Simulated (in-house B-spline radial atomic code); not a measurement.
Configurations of the dubnium ion Db³⁺, with energies counted from [Rn] 5f14 (6d3/2)2. Level of theory: Dirac-Hartree-Fock, average of each configuration as written, Fermi nucleus of rms radius 5.95995 fm; calculated with an all-electron radial atomic-structure program (B-spline basis). Energies include first-order Breit, QED and recoil terms.

Occupations are held fixed; configurations that lie above the ionisation limit could autoionise.

```json
{"configuration": "[Rn] (5f5/2)5 (5f7/2)8 (6d5/2)3", "E - E(ref) (eV)": "28.428", "highest orbital": "6d5/2", "its <r> (bohr)": "2.026"}
{"configuration": "[Xe] 4f14 5d10 5f14 6s2 (6p1/2)2 (6p3/2)3 (6d5/2)3", "E - E(ref) (eV)": "36.363", "highest orbital": "6d5/2", "its <r> (bohr)": "2.078"}
{"configuration": "[Rn] (5f5/2)6 (5f7/2)7 (6d3/2)1 (6d5/2)1 8s1", "E - E(ref) (eV)": "40.311", "highest orbital": "8s1/2", "its <r> (bohr)": "5.11"}
{"configuration": "[Xe] 4f14 5d10 5f14 6s2 (6p1/2)1 (6p3/2)4 (6d5/2)2 (10g9/2)1", "E - E(ref) (eV)": "89.225", "highest orbital": "10g9/2", "its <r> (bohr)": "34.73"}
{"configuration": "[Xe] 4f14 (5d3/2)4 (5d5/2)5 5f14 6s2 6p6 (6d3/2)2 (9f5/2)1", "E - E(ref) (eV)": "214.61", "highest orbital": "9f5/2", "its <r> (bohr)": "16.59"}
{"configuration": "[Xe] (4f5/2)5 (4f7/2)8 5d10 5f14 6s2 6p6 (6d3/2)2 (9d5/2)1", "E - E(ref) (eV)": "778.79", "highest orbital": "9d5/2", "its <r> (bohr)": "12.19"}
```

Order these further configurations by energy, lowest first.
A. [Rn] 5f14 (6d3/2)1 (6d5/2)1
B. [Rn] 5f14 (6d5/2)2
C. [Rn] (5f5/2)6 (5f7/2)7 (6d3/2)2 (8f5/2)1
D. [Rn] (5f5/2)5 (5f7/2)8 (6d3/2)1 (6d5/2)1 (10p1/2)1
E. [Xe] 4f14 5d10 5f14 6s2 (6p1/2)1 (6p3/2)4 (6d3/2)2 (9g7/2)1

A (1.2993 eV), B (2.3673 eV), C (48.637 eV), D (53.874 eV), E (87.242 eV).

How far above the reference does [Rn] 5f14 (6d3/2)1 (10p3/2)1 lie?

26.459 eV; its least bound orbital is 10p3/2 with <r> = 14.24 bohr.

Time and hardware: 13 timed runs behind this took 1.8 to 6.4 s of wall time each (median 2.1 s), on one thread (processor not recorded).
